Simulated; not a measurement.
Reactions of AsH$_{7}$SSi$_{2}$ (`[SiH3][SiH](S)[AsH2]`).

Program: an electronic-structure code. Geometries: PBE0-D4/def2-TZVP. ΔE: electronic, gas phase. CCSD(T)/CBS is the MP2 limit (def2-TZVPP, def2-QZVPP) plus CCSD(T) − MP2 in def2-TZVPP, frozen cores. This one scheme is used for every species. DFT in def2-TZVPP. B3LYP here is the variant with VWN-RPA as its local correlation; programs differ in this. For As, Ge outer-core shells are correlated without core-valence functions, which leaves a few kJ/mol of doubt a bond. Scalar relativity is left out up to krypton. Each species was taken in one conformer, which may not be the lowest.

```
                                                                     reaction  B3LYP-D4 (kcal/mol)  MP2/CBS(def2) (kcal/mol)  PBE-D4 (kcal/mol)  CCSD(T)/CBS(def2) (kcal/mol)
               `[SiH3][SiH](S)[AsH2]` + `CCO` → `[SiH3][SiH2]S` + `OCC[AsH2]`                 18.3                      18.1               19.5                          17.5
`[SiH3][SiH](S)[AsH2]` + `C=C[SiH2]N` → `C=C[SiH2][AsH2]` + `N[SiH]([SiH3])S`                  0.9                       1.4                0.6                           1.0
     `[SiH3][SiH](S)[AsH2]` + `C[SiH2]C` → `C[SiH2]C[AsH2]` + `[SiH3][SiH2]S`                 17.5                      17.4               18.8                          16.8
          `[SiH3][SiH](S)[AsH2]` + `COCCO` → `OCC[AsH2]` + `CO[SiH]([SiH3])S`                -21.0                     -23.2              -17.5                         -21.8
              `[SiH3][SiH](S)[AsH2]` + `NBF` → `N[SiH]([SiH3])S` + `FB[AsH2]`                 27.8                      27.2               28.5                          26.5
 `[SiH3][SiH](S)[AsH2]` + `S[S][GeH3]` → `[GeH3][S]S[AsH2]` + `[SiH3][SiH2]S`                  2.6                       3.9                3.6                           4.1
          `[SiH3][SiH](S)[AsH2]` + `CNCOC` → `CO[SiH]([SiH3])S` + `CNC[AsH2]`                -17.2                     -19.1              -13.8                         -17.9
```

Largest T1 diagnostic: 0.013, for `FB[AsH2]`.

Wall times of runs on species here (6 to 14 atoms): PBE-D4/def2-TZVPP single point (17 runs), 0.45 to 14 s each on 2 to 4 threads; B3LYP-D4/def2-TZVPP single point (17 runs), 0.6 to 20 s each on 2 to 4 threads; CCSD(T)/def2-TZVPP single point (17 runs), 3.1 s to 7.9 min each on 2 to 4 threads, plus one NVIDIA H100 GPU for one of the runs; CCSD(T)/def2-QZVPP single point, 2.8 min on 2 threads. They ran on various AMD EPYC, Arm Neoverse and Intel Xeon processors (where recorded). Some hosts and some GPUs were shared with other jobs. The program was a development build.
